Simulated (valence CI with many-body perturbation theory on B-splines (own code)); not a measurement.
**Level structure of No XCVI**

Computed by valence CI with perturbative core correlation (CI+MBPT): five valence electrons over a frozen Dirac-Fock core [He], a basis of 9 s, 9 p, 8 d, 6 f, 3 g, 1 h functions for each j, with the one-electron correlation potential Σ1 (screened to all orders), the two-electron term Σ2, the three-electron term Σ3, Breit, model QED; selected single and double excitations, second order for the rest (own B-spline code, finite nucleus).

The last digits are not significant, and no measured levels were compared; by estimate large intervals hold to a few tenths of a per cent, small ones and those within an open d or f shell to about a per cent. Among the levels kept, up to 1500 cm⁻¹ of a level comes from second order outside the variational space, and about a tenth of that is noise between levels of different J, which matters for small intervals.

Levels 1 to 45 of 79, with energies above the lowest level, (2s^2 2p1/2^2 2p3/2) J=3/2. "Leading %" is the weight of the configuration and term that name the level; weights of strongly mixed levels are sums over their largest components and can fall short. In the jj column 3d3/2^4 stands for four electrons in 3d with j = 3/2. Lifetimes count E1, E2, E3, M1 and M2 decay at the calculated energies, and are blank where another channel may lead or the interval is too uncertain; long ones can be off by a factor of two.

```tsv
No.	Configuration	Term	J	E (eV)	Leading %	Lifetime	Leading jj
1	2s2 2p3	2P°	3/2	0	50		2s^2 2p1/2^2 2p3/2 (100 %)
2	2s2 2p3	4S°	3/2	6676	56	406 fs	2s^2 2p1/2 2p3/2^2 (100 %)
3	2s2 2p3	2D°	5/2	6693	100	2.14 ps	2s^2 2p1/2 2p3/2^2 (100 %)
4	2s2 2p3	2P°	1/2	6789	100	764 fs	2s^2 2p1/2 2p3/2^2 (100 %)
5	2s 2p4	4P	5/2	7265	68	10.6 fs	2s 2p1/2^2 2p3/2^2 (100 %)
6	2s 2p4	2S	1/2	7438	66	3.23 fs	2s 2p1/2^2 2p3/2^2 (100 %)
7	2s 2p4	2P	3/2	7440	54	1.66 fs	2s 2p1/2^2 2p3/2^2 (100 %)
8	2s2 2p3	2P°	3/2	13500	50	144 fs	2s^2 2p3/2^3 (99 %)
9	2s 2p4	4P	3/2	14001	87	3.33 fs	2s 2p1/2 2p3/2^3 (100 %)
10	2s 2p4	2D	5/2	14042	68	3.38 fs	2s 2p1/2 2p3/2^3 (100 %)
11	2s 2p4	2P	1/2	14167	66	1.40 fs	2s 2p1/2 2p3/2^3 (100 %)
12	2s 2p4	2D	3/2	14167	57	1.41 fs	2s 2p1/2 2p3/2^3 (100 %)
13	2p5	2P°	3/2	14819	99	1.13 fs	2p1/2^2 2p3/2^3 (99 %)
14	2s2 2p2 3s	4P	1/2	16281	45	778 as	2s^2 2p1/2^2 3s (100 %)
15	2s2 2p2 3p	2P°	1/2	16460	48	50.8 fs	2s^2 2p1/2^2 3p1/2 (100 %)
16	2s2 2p2 3p	2P°	3/2	18445	36	17.1 fs	2s^2 2p1/2^2 3p3/2 (100 %)
17	2s2 2p2 3d	2D	3/2	18575	44	1.01 fs	2s^2 2p1/2^2 3d3/2 (100 %)
18	2s2 2p2 3d	2D	5/2	19017	38	178 as	2s^2 2p1/2^2 3d5/2 (100 %)
19	2s 2p4	4P	1/2	20905	43	1.64 fs	2s 2p3/2^4 (100 %)
20	2p5	2P°	1/2	21558	100	838 as	2p1/2 2p3/2^4 (100 %)
21	2s2 2p2 3s	4P	3/2	23000	88	1.32 fs	2s^2 2p1/2 2p3/2 3s (100 %)
22	2s2 2p2 3s	2D	5/2	23014	66	1.17 fs	2s^2 2p1/2 2p3/2 3s (100 %)
23	2s2 2p2 3s	2P	1/2	23015	67	585 as	2s^2 2p1/2 2p3/2 3s (100 %)
24	2s2 2p2 3s	2D	3/2	23027	64	613 as	2s^2 2p1/2 2p3/2 3s (100 %)
25	2s2 2p2 3p	4P°	1/2	23172	50	72.0 fs	2s^2 2p1/2 2p3/2 3p1/2 (100 %)
26	2s2 2p2 3p	4D°	3/2	23177	53	64.2 fs	2s^2 2p1/2 2p3/2 3p1/2 (100 %)
27	2s2 2p2 3p	2F°	5/2	23185	51	56.2 fs	2s^2 2p1/2 2p3/2 3p1/2 (100 %)
28	2s2 2p2 3p	2P°	3/2	23274	43	34.8 fs	2s^2 2p1/2 2p3/2 3p1/2 (99 %)
29	2s 2p3 3s	4P°	5/2	23529	50	1.54 fs	2s 2p1/2^2 2p3/2 3s (100 %)
30	2s 2p3 3s	2P°	3/2	23579	36	656 as	2s 2p1/2^2 2p3/2 3s (99 %)
31	2s 2p3 3s	2P°	1/2	23685	44	518 as	2s 2p1/2^2 2p3/2 3s (100 %)
32	2s 2p3 3s	2P°	3/2	23704	41	984 as	2s 2p1/2^2 2p3/2 3s (100 %)
33	2s 2p3 3p	2D	5/2	23719	27	439 as	2s 2p1/2^2 2p3/2 3p1/2 (100 %)
34	2s 2p3 3p	4P	3/2	23724	30	1.11 fs	2s 2p1/2^2 2p3/2 3p1/2 (100 %)
35	2s 2p3 3p	2P	1/2	23861	37	356 as	2s 2p1/2^2 2p3/2 3p1/2 (100 %)
36	2s 2p3 3p	2D	3/2	23862	36	549 as	2s 2p1/2^2 2p3/2 3p1/2 (100 %)
37	2s2 2p2 4s	4P	1/2	24062	45	1.35 fs	2s^2 2p1/2^2 4s (100 %)
38	2s2 2p2 4p	2P°	1/2	24132	48	2.01 fs	2s^2 2p1/2^2 4p1/2 (100 %)
39	2s2 2p2 4p	2P°	3/2	24952	36	5.67 fs	2s^2 2p1/2^2 4p3/2 (100 %)
40	2s2 2p2 4d	2D	3/2	25002	44	1.24 fs	2s^2 2p1/2^2 4d3/2 (100 %)
41	2s2 2p2 3p	4D°	5/2	25147	50	16.5 fs	2s^2 2p1/2 2p3/2 3p3/2 (100 %)
42	2s2 2p2 3p	2P°	1/2	25152	38	16.0 fs	2s^2 2p1/2 2p3/2 3p3/2 (100 %)
43	2s2 2p2 3p	2D°	3/2	25155	52	15.5 fs	2s^2 2p1/2 2p3/2 3p3/2 (100 %)
44	2s2 2p2 3p	2F°	7/2	25157	66	15.0 fs	2s^2 2p1/2 2p3/2 3p3/2 (100 %)
45	2s2 2p2 4d	2D	5/2	25189	37	567 as	2s^2 2p1/2^2 4d5/2 (99 %)
```

The ionisation energy to 2s2 2p2 3P_0 of the next ion comes out as 33196 eV (NIST: 33200 ± 400 eV (theoretical)). All 79 levels together are meant to be complete up to 26206 eV.

The calculation behind this needed 2.4 min (wall time) on one thread of Arm Neoverse V2. The host was shared, so the time is rough.
